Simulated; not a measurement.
The neptunium ion Np50+, 43 electrons, occupied as [Kr] 4d7 (the NIST ground configuration). Method: non-relativistic Kohn-Sham, LDA (Slater exchange, Perdew-Wang correlation), spin-unpolarised, spherical densities, point nucleus; relativity is left out, which matters for an element this heavy; computed with a radial shooting solver on a logarithmic mesh with Libxc functionals.

Normalised radial functions P(r) = r R(r), r in bohr:

```
   r/bohr * 3s, o 4p, + 4d (the largest magnitude, 2.81, reaches the edge; | marks zero, & curves that meet)
 0.001499                             &   *
 0.001936                             &    *
 0.002501                             &     *
  0.00323                             &      *
 0.004173                             +o      *
  0.00539                             +o       *
 0.006963                             + o      *
 0.008995                             + o       *
  0.01162                             +  o    *
  0.01501                             |+   o*
  0.01939                             |+*    o
  0.02504                         *   | +     o
  0.03235                  *          |   +    o
  0.04179              *              |     + o
  0.05398              *              |    o   +
  0.06973                     *     o |           +
  0.09007                    o        |     *      +
   0.1164                o            |         +         *
   0.1503                    o        |  +                       *
   0.1942                     +       | o                     *
   0.2508            +                |             *o
    0.324         +                   |    *              o
   0.4185               +             |*             o
   0.5406                       +     *      o
   0.6983                           + * o
    0.902                             &
    1.165                             &
    1.505                             &
```

3s: eigenvalue -6897.6 eV, 2 radial nodes at r = 0.0209, 0.0815 bohr, <r> = 0.167 bohr, 90 % of the charge inside 0.243 bohr. 4p: eigenvalue -3094.4 eV, 2 radial nodes at r = 0.0656, 0.185 bohr, <r> = 0.325 bohr, 90 % of the charge inside 0.462 bohr. 4d: eigenvalue -2870.4 eV, 1 radial node at r = 0.161 bohr, <r> = 0.312 bohr, 90 % of the charge inside 0.453 bohr.

Time and hardware: the run behind this took 0.07 s of wall time on one thread (processor not recorded).
